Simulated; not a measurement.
[Pd(edt)2]2- (C4H4PdS4²⁻), relaxed as a triplet with UKS PBE-D4/def2-SVPD, starting from the PBE-D4/def2-SVPD geometry of the charge -2 singlet. Force threshold 0.02 eV/Å.

In the def2 sets Pd takes a core potential; there is no spin–orbit coupling. A multiply charged anion in the gas phase is held together partly by the finite basis. The highest occupied level of the charge -2 triplet lies above zero (up to 4.44 eV). The electron is either unbound and held by the finite basis, or the level is raised by self-interaction error. At PBE-D4/def2-SVPD a singlet of charge -2 lies 0.93 eV below the triplet, each at its own geometry.

Start:

```xyz
13

Pd   -0.0002    0.0000   -0.0002
S     1.3617    0.1749   -1.9260
C     1.7994   -1.5106   -2.2178
C     1.3778   -2.5437   -1.4386
S     0.3353   -2.3412   -0.0279
H     2.4529   -1.7001   -3.0901
H     1.6857   -3.5804   -1.6718
S    -1.3621   -0.1750    1.9257
C    -1.7992    1.5107    2.2180
C    -1.3777    2.5438    1.4386
S    -0.3356    2.3411    0.0277
H    -2.4525    1.7002    3.0904
H    -1.6855    3.5804    1.6719
```

```json
{"step": "1", "energy (eV)": "-50998.6228", "largest force component (eV/Å)": "0.888", "SCF passes": "27"}
{"step": "2", "energy (eV)": "-50998.7551", "largest force component (eV/Å)": "0.515", "SCF passes": "28"}
{"step": "3", "energy (eV)": "-50998.7789", "largest force component (eV/Å)": "0.119", "SCF passes": "23"}
{"step": "4", "energy (eV)": "-50998.7816", "largest force component (eV/Å)": "0.045", "SCF passes": "22"}
{"step": "5", "energy (eV)": "-50998.7820", "largest force component (eV/Å)": "0.023", "SCF passes": "22"}
{"step": "6", "energy (eV)": "-50998.7823", "largest force component (eV/Å)": "0.007", "SCF passes": "22"}
```

Force components are those of the run's own axes.

End:

```xyz
13

Pd    0.0003    0.0000    0.0002
S     1.4213    0.1281   -1.9987
C     1.8331   -1.5444   -2.2594
C     1.4067   -2.5905   -1.4699
S     0.3795   -2.4253   -0.0726
H     2.4861   -1.7720   -3.1235
H     1.7344   -3.6141   -1.7341
S    -1.4207   -0.1281    1.9992
C    -1.8342    1.5443    2.2585
C    -1.4074    2.5904    1.4694
S    -0.3789    2.4254    0.0730
H    -2.4859    1.7720    3.1237
H    -1.7345    3.6142    1.7340
```

By distances, no bond broke or formed. The bond that changes most is Pd1–S8, from 2.37 to 2.46 Å (atoms count from 1).

No frequencies were taken in this run, so the end may be a saddle point.

Run time 20 s (4 threads of AMD EPYC 9R45 on a shared host), peak host memory 0.6 GiB.
